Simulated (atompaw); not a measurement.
An all-electron radial function and its pseudo partner (Am)

Columns: radius, all-electron u(r) and pseudo u(r) of the 7s shell (level -23.05 eV) of americium in the configuration [Xe] 4f14 5d10 5f6 6s2 6p6 6d0 7s0 7p0; LDA (PW92), scalar-relativistic, PAW (atompaw) scheme, atompaw 4.2.0.5.

| r (bohr) | all-electron | pseudo |
| --- | --- | --- |
| 0.115 | 0.1143 | -0.1616 |
| 0.231 | -0.1713 | -0.3142 |
| 0.346 | 0.0235 | -0.4456 |
| 0.462 | 0.2299 | -0.5504 |
| 0.577 | 0.2008 | -0.6212 |
| 0.692 | 0.0284 | -0.6562 |
| 0.808 | -0.1645 | -0.6552 |
| 0.923 | -0.3040 | -0.6203 |
| 1.038 | -0.3704 | -0.5558 |
| 1.154 | -0.3683 | -0.4662 |
| 1.269 | -0.3131 | -0.3594 |
| 1.385 | -0.2214 | -0.2399 |
| 1.500 | -0.1098 | -0.1156 |
| 1.615 | 0.0102 | 0.0091 |
| 1.731 | 0.1309 | 0.1308 |
| 1.846 | 0.2439 | 0.2439 |
| 1.962 | 0.3471 | 0.3471 |
| 2.077 | 0.4365 | 0.4365 |
| 2.192 | 0.5119 | 0.5119 |
| 2.308 | 0.5736 | 0.5736 |
| 2.423 | 0.6210 | 0.6210 |
| 2.538 | 0.6554 | 0.6554 |
| 2.654 | 0.6782 | 0.6782 |
| 2.769 | 0.6903 | 0.6903 |
| 2.885 | 0.6931 | 0.6931 |
| 3.000 | 0.6880 | 0.6880 |

Question: How many radial nodes do the two functions have?

Answer: The all-electron 7s function has n − l − 1 = 6 (the table is too coarse to show those close to the nucleus); the pseudo-wave has 1, since 1 lower shell of the same l stays in the valence.

Question: At about which radius was the pseudo-wave matched?

Answer: 1.95 bohr. The columns agree to 0.0005 from 1.73 bohr on; several derivatives are matched, so the curves merge somewhat inside the radius.

Question: Is the pseudo-wave norm-conserving?

Answer: No, it belongs to a PAW set: the norm inside the radius is not constrained, and the difference is carried by the augmentation charge.

The atompaw run behind this needed 11 s of wall time on one thread (processor not recorded).
